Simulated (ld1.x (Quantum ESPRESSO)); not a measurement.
**Building the PAW potential for tantalum (Ta) (PBEsol, scalar-relativistic).**

Input for ld1.x (Quantum ESPRESSO) 7.5:

```
&input
   title='Ta', zed=73., rel=1, dft='PBESOL', iswitch=3,
   config='[Xe] 4f14 5d3 6s1.75 6p0',
   nld=3, rlderiv=3.15, eminld=-5.0, emaxld=5.0, deld=0.02
 /
 &inputp
   pseudotype=3, lpaw=.true., tm=.true., lloc=-1, rcloc=2.20,
   nlcc=.true., new_core_ps=.true.,
   which_augfun='PSQ', rmatch_augfun=1.45,
   file_pseudopw='Ta.UPF', file_wfcaegen='ae.wfc', file_wfcncgen='nc.wfc', file_beta='beta', file_chi='chi', file_wfcusgen='us.wfc'
 /
6
6S  1  0   1.75   0.00  2.20  2.90  0.0
6S  1  0   0.00  -0.20  2.20  2.90  0.0
5P  2  1   6.00   0.00  2.10  2.45  0.0
6P  3  1   0.00   0.00  2.10  2.45  0.0
5D  3  2   3.00   0.00  2.00  2.60  0.0
5D  3  2   0.00   3.15  2.00  2.60  0.0
 &test
   configts(1)='5p6 5d3 6s1.75 6p0'
 /
```

Command:

```bash
ld1.x < Ta.in > Ta.out
```

Resulting log (shortened: banner, matrices, multipoles, cross overlaps and the repeated all-electron block are left out):

```
[... start of the log left out ...]
     s(5D/5D) =  1.000000  <r> =   2.2094  <r2> =    5.9791  r(max) =   1.5833
     s(6S/6S) =  1.000000  <r> =   3.2220  <r2> =   11.7973  r(max) =   2.7443
     s(6P/6P) =  1.000000  <r> =   4.5737  <r2> =   24.1767  r(max) =   3.7045

     ------------------------ End of All-electron run ------------------------

     --------------------- Generating PAW atomic setup --------------------

      Generating local potential from pseudized AE potential:
      Matching radius rcloc =   2.2000

      Local pseudo, rcloc= 2.191 Estimated cut-off energy=     5.13 Ry

      Computing core charge for nlcc:

       r > 0.96 : true rho core
      Core charge pseudized with two Bessel functions
      Integrated core pseudo-charge :  23.15
      Wfc-us  6S rcutus= 2.885  Estimated cut-off energy=     5.44 Ry
      Wfc-us  6S rcutus= 2.885  Estimated cut-off energy=     5.94 Ry
      Wfc-us  5P rcutus= 2.422  Estimated cut-off energy=    15.00 Ry
      Wfc-us  6P rcutus= 2.422  Estimated cut-off energy=    28.16 Ry
      Wfc-us  5D rcutus= 2.610  Estimated cut-off energy=    16.98 Ry
      Wfc-us  5D rcutus= 2.610  Estimated cut-off energy=    16.28 Ry

     Required augmentation: PSQ   radius:    1.450000

     Q pseudized with Bessel functions
     Expected ecutrho=     185.0584 due to l1=  2   l2=  2

 %%%%%%%%%%%%%%%%%%%%%%%%%%%%%%%%%%%%%%%%%%%%%%%%%%%%%%%%%%%%%%%%%%%%%%%%%%%%%%
     Error in routine new_paw_hamiltonian (1):
     negative rho
 %%%%%%%%%%%%%%%%%%%%%%%%%%%%%%%%%%%%%%%%%%%%%%%%%%%%%%%%%%%%%%%%%%%%%%%%%%%%%%

     stopping ...
```

The run stopped because the spherical valence density built from the smooth waves and the augmentation charge turned negative at some radius.

The run took about 0.16 s on one core of a shared server CPU.
